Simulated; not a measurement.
# Molecular dynamics of H₄O₃Si

The input (input.yaml):

```yaml
crystal:
  periodic: [false, false, false]
  atoms:
    - { symbol: Si, position_ang: [-0.351935, 0.020212, 0.530181] }
    - { symbol: H, position_ang: [0.909841, -0.134346, 1.525309] }
    - { symbol: O, position_ang: [1.493733, -0.009658, 0.403692] }
    - { symbol: H, position_ang: [1.941629, -0.762599, 0.026912] }
    - { symbol: O, position_ang: [-0.869328, 1.341723, -0.284798] }
    - { symbol: H, position_ang: [-1.11637, 1.234867, -1.192492] }
    - { symbol: O, position_ang: [-0.818072, -1.24704, -0.432994] }
    - { symbol: H, position_ang: [-0.9598, -2.091659, -0.036511] }
basis:
  gaussian: { orbitals: def2-SVP }
hamiltonian:
  xc: hf
md:
  timestep: 0.5
  n_steps: 200
  ensemble: nve
  temperature: 300.0
  initial_velocities: maxwell_boltzmann
  seed: 10267
```

Launched with:

```bash
$ dft run input.yaml --threads 1 --pin off --max-ram 2048MiB --backend cpu --events-out ev --progress --plain --runs-dir out
```

It starts at the highest image of a converged band. Of that band: Neighbouring images differ by up to 3.0 eV, so the band resolves the path poorly. A vibrational analysis at the climbing image gives one clearly imaginary mode, 2020i cm⁻¹: a first-order saddle point.

Output, in part (one step line in 7, the closing report, with atoms numbered from 0):

```
md step     0: t =     0.00 fs  T =   300.0 K  F+E_penalty+E_count = -14029.19227882 eV  E_kin = 0.232668 eV  conserved = -14028.95961082 eV  (33 SCF iters)
md step     7: t =     3.50 fs  T =   186.8 K  F+E_penalty+E_count = -14029.10399380 eV  E_kin = 0.144874 eV  conserved = -14028.95911965 eV  (23 SCF iters)
md step    14: t =     7.00 fs  T =   104.4 K  F+E_penalty+E_count = -14029.03999885 eV  E_kin = 0.080988 eV  conserved = -14028.95901088 eV  (25 SCF iters)
md step    21: t =    10.50 fs  T =    73.5 K  F+E_penalty+E_count = -14029.01555408 eV  E_kin = 0.056968 eV  conserved = -14028.95858607 eV  (26 SCF iters)
md step    28: t =    14.00 fs  T =   172.1 K  F+E_penalty+E_count = -14029.09210734 eV  E_kin = 0.133473 eV  conserved = -14028.95863444 eV  (25 SCF iters)
md step    35: t =    17.50 fs  T =   272.8 K  F+E_penalty+E_count = -14029.16983077 eV  E_kin = 0.211586 eV  conserved = -14028.95824471 eV  (24 SCF iters)
md step    42: t =    21.00 fs  T =   943.9 K  F+E_penalty+E_count = -14029.68801700 eV  E_kin = 0.732078 eV  conserved = -14028.95593865 eV  (23 SCF iters)
md step    49: t =    24.50 fs  T =  3695.8 K  F+E_penalty+E_count = -14031.82988058 eV  E_kin = 2.866334 eV  conserved = -14028.96354611 eV  (22 SCF iters)
md step    56: t =    28.00 fs  T =  4626.9 K  F+E_penalty+E_count = -14032.55204294 eV  E_kin = 3.588444 eV  conserved = -14028.96359846 eV  (21 SCF iters)
md step    63: t =    31.50 fs  T =  3313.4 K  F+E_penalty+E_count = -14031.53039275 eV  E_kin = 2.569739 eV  conserved = -14028.96065376 eV  (23 SCF iters)
md step    70: t =    35.00 fs  T =  2075.2 K  F+E_penalty+E_count = -14030.56915350 eV  E_kin = 1.609431 eV  conserved = -14028.95972275 eV  (33 SCF iters)
md step    77: t =    38.50 fs  T =  1695.7 K  F+E_penalty+E_count = -14030.27633468 eV  E_kin = 1.315082 eV  conserved = -14028.96125228 eV  (22 SCF iters)
md step    84: t =    42.00 fs  T =  1037.6 K  F+E_penalty+E_count = -14029.75678883 eV  E_kin = 0.804691 eV  conserved = -14028.95209755 eV  (22 SCF iters)
md step    91: t =    45.50 fs  T =  4397.0 K  F+E_penalty+E_count = -14032.38120698 eV  E_kin = 3.410124 eV  conserved = -14028.97108290 eV  (31 SCF iters)
md step    98: t =    49.00 fs  T =  3253.0 K  F+E_penalty+E_count = -14031.48249037 eV  E_kin = 2.522915 eV  conserved = -14028.95957578 eV  (32 SCF iters)
md step   105: t =    52.50 fs  T =  2013.2 K  F+E_penalty+E_count = -14030.51980200 eV  E_kin = 1.561384 eV  conserved = -14028.95841827 eV  (34 SCF iters)
md step   112: t =    56.00 fs  T =  2342.7 K  F+E_penalty+E_count = -14030.77565930 eV  E_kin = 1.816898 eV  conserved = -14028.95876152 eV  (22 SCF iters)
md step   119: t =    59.50 fs  T =  3684.6 K  F+E_penalty+E_count = -14031.82871140 eV  E_kin = 2.857614 eV  conserved = -14028.97109700 eV  (22 SCF iters)
md step   126: t =    63.00 fs  T =   759.8 K  F+E_penalty+E_count = -14029.53608398 eV  E_kin = 0.589241 eV  conserved = -14028.94684272 eV  (22 SCF iters)
md step   133: t =    66.50 fs  T =  3019.7 K  F+E_penalty+E_count = -14031.30547193 eV  E_kin = 2.341941 eV  conserved = -14028.96353119 eV  (22 SCF iters)
md step   140: t =    70.00 fs  T =  2208.4 K  F+E_penalty+E_count = -14030.67184527 eV  E_kin = 1.712782 eV  conserved = -14028.95906301 eV  (22 SCF iters)
md step   147: t =    73.50 fs  T =  2352.6 K  F+E_penalty+E_count = -14030.78341732 eV  E_kin = 1.824611 eV  conserved = -14028.95880663 eV  (22 SCF iters)
md step   154: t =    77.00 fs  T =  3570.1 K  F+E_penalty+E_count = -14031.72863258 eV  E_kin = 2.768819 eV  conserved = -14028.95981335 eV  (22 SCF iters)
md step   161: t =    80.50 fs  T =  4412.3 K  F+E_penalty+E_count = -14032.39266765 eV  E_kin = 3.422003 eV  conserved = -14028.97066425 eV  (32 SCF iters)
md step   168: t =    84.00 fs  T =  1476.4 K  F+E_penalty+E_count = -14030.10045611 eV  E_kin = 1.145013 eV  conserved = -14028.95544274 eV  (22 SCF iters)
md step   175: t =    87.50 fs  T =  1945.4 K  F+E_penalty+E_count = -14030.47020927 eV  E_kin = 1.508807 eV  conserved = -14028.96140256 eV  (23 SCF iters)
md step   182: t =    91.00 fs  T =  2112.9 K  F+E_penalty+E_count = -14030.59821199 eV  E_kin = 1.638695 eV  conserved = -14028.95951665 eV  (34 SCF iters)
md step   189: t =    94.50 fs  T =  3091.1 K  F+E_penalty+E_count = -14031.35699047 eV  E_kin = 2.397308 eV  conserved = -14028.95968241 eV  (34 SCF iters)
md step   196: t =    98.00 fs  T =  4608.0 K  F+E_penalty+E_count = -14032.53730501 eV  E_kin = 3.573752 eV  conserved = -14028.96355328 eV  (26 SCF iters)
md step   200: t =   100.00 fs  T =  4553.1 K  F+E_penalty+E_count = -14032.49543115 eV  E_kin = 3.531177 eV  conserved = -14028.96425388 eV  (26 SCF iters)
Total energy: -14032.49543115 eV, -515.6846955277 hartree
Atom 0 at    -0.353377     0.005070     0.492112 Å, force     5.897508     0.532631    -0.701889 eV/Å
Atom 1 at    -0.337853     0.149152     2.010484 Å, force    -1.283109    -0.439982    -1.234821 eV/Å
Atom 2 at     1.470037    -0.112379     0.323675 Å, force    -3.419397     0.747867     0.077577 eV/Å
Atom 3 at     1.895209     0.734338     0.425664 Å, force    -0.167831    -0.395195    -0.042645 eV/Å
Atom 4 at    -0.739843     1.448873    -0.303318 Å, force    -1.053926    -1.884088     0.304950 eV/Å
Atom 5 at    -1.484948     1.397111    -0.906870 Å, force     0.655229     0.285416     0.471119 eV/Å
Atom 6 at    -0.825980    -1.383603    -0.266981 Å, force    -0.818800     0.883812     0.255479 eV/Å
Atom 7 at    -0.810471    -1.515212    -1.216375 Å, force     0.190325     0.269538     0.870230 eV/Å
Dipole moment:    -0.618873     0.198817    -0.313227 e Å
```

The run went to its last step. The conserved energy stayed within 2.5 meV per atom of its start (net change -0.58 meV per atom), so the integration is sound. The kinetic energy rose, since the run started high on the potential surface and went downhill. A run of 0.1 ps of so small a system gives no equilibrium averages. The orbitals stay closed-shell, which can raise the energy where a bond breaks towards radicals; this wasn't checked here.

Between its relaxed ends the band would form H2–O3 and break Si1–H2, Si1–O3. These pairs go: H2–O3 1.27 → 2.49 Å, Si1–H2 1.61 → 1.53 Å, Si1–O3 1.85 → 1.83 Å. In the last frame they stand as before the step (other bonds may differ from the relaxed reactants and products). These pairs come and go: their bonding changes 8 times, last at 97 of 100 fs, so the outcome isn't settled. It ends as one piece, H4O3Si. Pairs count as bonded within 1.25 times the sum of covalent radii (0.12 Å more for H–H).

Last frame:

```xyz
8
Properties=species:S:1:pos:R:3
Si -0.353 0.005 0.492
H -0.338 0.149 2.010
O 1.470 -0.112 0.324
H 1.895 0.734 0.426
O -0.740 1.449 -0.303
H -1.485 1.397 -0.907
O -0.826 -1.384 -0.267
H -0.810 -1.515 -1.216
```

Time of the run: 3.4 min on 1 thread of Arm Neoverse V1 (shared host), peak memory 0.13 GiB.
